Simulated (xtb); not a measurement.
xtb input:

```bash
xtb mol.xyz --gfn 2 --sp --chrg 1 --uhf 1
```
mol.xyz:
```
2

In    -0.00000000    -0.00000000    -0.62875443
Cl     0.00000000     0.00000000     1.81229218
```

Task: Which total energy does the run end on?

Result: -5.34692 Eh (GFN2-xTB).
